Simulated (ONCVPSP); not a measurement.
## What one change does to a pseudopotential (thorium (Th), ONCV)

- Element: Th
- Generator: ONCVPSP 4.0.1
- Type: optimised norm-conserving Vanderbilt (ONCV)
- Functional: LDA (Perdew-Zunger)
- Relativity: scalar-relativistic
- Frozen core: [Xe] 4f14 5d10
- Valence charge: 12
- Reference configuration: 6s2 6p6 6d2 7s1.75 7p0.25
- Partial waves: 6s+7s: rc 2.65 bohr, ncon 4, nbas 9, qcut 6 1/bohr, 2 projectors; 6p+7p: rc 3.50 bohr, ncon 4, nbas 7, qcut 4.3 1/bohr, 3 projectors, debl 0.6 Ha; 6d: rc 2.85 bohr, ncon 4, nbas 7, qcut 3.9 1/bohr, 3 projectors, debl 2.2 Ha; f scattering state at 0.41 Ha: rc 3.50 bohr, ncon 3, nbas 7, qcut 3.3 1/bohr, 2 projectors, debl 1.1 Ha
- Local potential: polynomial inside 2.05 bohr (lpopt 5, dvloc0 0 Ha)
- Core correction: none

In the f channel the program set the typed energies aside and used -0.159, 0.941 Ha.

Change: s: qcut 6.6; p: qcut 4.8; d: qcut 4.3; f: qcut 3.7.

Cutoffs: the cutoffs (Ha) at which the residual kinetic energy of the hardest occupied pseudo-wave falls to 1 and 0.1 mHa per electron; they do not see the model core or the augmentation charge, which bear on the density cutoff. Errors are all-electron minus pseudo energies relative to the spin-unpolarised reference configuration.

Question: How do hardness, ghosts and transferability respond?

Answer: The potential gets harder (10 Ha and 12 Ha → 11 Ha and 14 Ha); of the 4 tests that both files solve, the error grows in 0 and shrinks in 1 by more than 15 % and 0.3 meV (median size 2.5 → 2.3 meV); neither file shows a bound ghost.

| quantity | base | changed |
| --- | --- | --- |
| cutoff, loose | 10 Ha | 11 Ha |
| cutoff, tight | 12 Ha | 14 Ha |
| loose cutoff by channel | s 10 Ha, p 4.8 Ha, d 4.3 Ha | s 11 Ha, p 4.8 Ha, d 4.3 Ha |
| bound ghosts | none | none |
| GHOST(+) flags under 300 eV | s at 85.5 eV | s at 95.7 eV |
| error for 6s2 6p6 6d2 7s2 7p0, meV [ΔE -0.81 eV] | +0.1 | +0.1 |
| error for 6s2 6p6 6d2 7s1 7p0, meV [ΔE 6.28 eV] | -2.4 | -2.3 |
| error for 6s2 6p6 6d2 7s0 7p0, meV [ΔE 18.76 eV] | -7.5 | -6.7 |
| error for 6s2 6p6 6d2 7s0 7p1, meV [ΔE 10.39 eV] | -2.6 | -2.2 |
| s: phases at 2.69 bohr within 0.05 rad from the reference energy up to (Ha; the scan ends near 5) | 2.8 | 3.3 |
| p: phases at 3.56 bohr within 0.05 rad from the reference energy up to (Ha; the scan ends near 5) | 2.3 | 2.3 |
| d: phases at 2.89 bohr within 0.05 rad from the reference energy up to (Ha; the scan ends near 5) | to the end of the scan | to the end of the scan |
| f: phases at 3.56 bohr within 0.05 rad from the reference energy up to (Ha; the scan ends near 5) | 1.8 | 1.8 |

Base: The cutoffs count occupied waves only; projector 2 of the f channel, the hardest unoccupied one, needs 30 Ha at the loose tolerance.

Run times: of two timed runs behind this, the shorter needed 6.9 s of wall time and the longer 7.3 s, on one thread (processor not recorded).
